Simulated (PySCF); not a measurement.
All of these have the formula C7H10O. The calculation used TDDFT PBE0/def2-SVPD, vertical, gas phase, core orbitals frozen in the response in PySCF 2.14.0, density-fitted response routines. Geometries: GFN2-xTB; one conformer of each isolated species. Triplets are in the Tamm–Dancoff approximation.

A. `C(=C/C=C)/C=C/CO`
B. `C=C(/C=C\C)C(C)=O`
C. `CC1=CC(=O)CCC1`
D. `C=C/C=C1\C[C@H]1CO`

Lowest singlet levels (six at most, fewer where fewer were computed) with oscillator strengths:

1. 4.71 eV (f 0.976); 5.61 eV (f 0.009); 5.84 eV (f 0.009); 5.95 eV (f 0.014); 6.06 eV (f 0.003); 6.44 eV (f 0.003); T1 2.52 eV
2. 5.58 eV (f 0.830); 5.96 eV (f 0.046); 6.38 eV (f 0.010); 6.42 eV (f 0.030); 6.63 eV (f 0.002); 6.75 eV (f 0.006); T1 3.16 eV
3. 3.73 eV (f 0.000); 5.80 eV (f 0.375); 6.40 eV (f 0.003); 6.68 eV (f 0.011); 6.91 eV (f 0.002); 6.98 eV (f 0.007); T1 3.23 eV
4. 3.83 eV (f 0.000); 4.77 eV (f 0.101); 5.55 eV (f 0.001); 6.05 eV (f 0.206); 6.32 eV (f 0.175); 6.66 eV (f 0.005); T1 3.19 eV

Question: Match each spectrum to its molecule.

Answer: 1 = A, 2 = D, 3 = C, 4 = B.
- A: S1 at 4.71 eV, HOMO→LUMO (98%); Löwdin shares by element: HOMO carbon 66% or more (atoms not listed hold the other 34%); LUMO carbon 66% or more (atoms not listed hold the other 34%); HOMO -6.19 and LUMO -1.35 eV.
- B: S1 at 3.83 eV, HOMO-1→LUMO (81%), HOMO→LUMO (10%); Löwdin shares by element: HOMO carbon 75% or more (atoms not listed hold the other 25%); LUMO carbon 59% or more, oxygen 16% (atoms not listed hold the other 26%); HOMO -7.11 and LUMO -1.54 eV.
- C: S1 at 3.73 eV, HOMO→LUMO (97%); Löwdin shares by element: HOMO oxygen 60%, carbon 31% or more; LUMO carbon 59% or more, oxygen 21% (atoms not listed hold the other 20%); HOMO -6.97 and LUMO -1.33 eV.
- D: S1 at 5.58 eV, HOMO→LUMO (93%); Löwdin shares by element: HOMO carbon 81% or more (atoms not listed hold the other 19%); LUMO carbon 72% or more (atoms not listed hold the other 28%); HOMO -6.64 and LUMO -0.85 eV.
B and C have S1 within 0.11 eV of each other; their strongest listed levels stand at 6.05 eV (f 0.206) and 5.80 eV (f 0.375).

Cost: 4 timed runs behind this (TDDFT PBE0/def2-SVPD; inputs of 18 atoms) took 49 s to 1.8 min of wall time each, on one thread of Arm Neoverse N1 (where recorded). Some hosts were shared, so the times are rough.
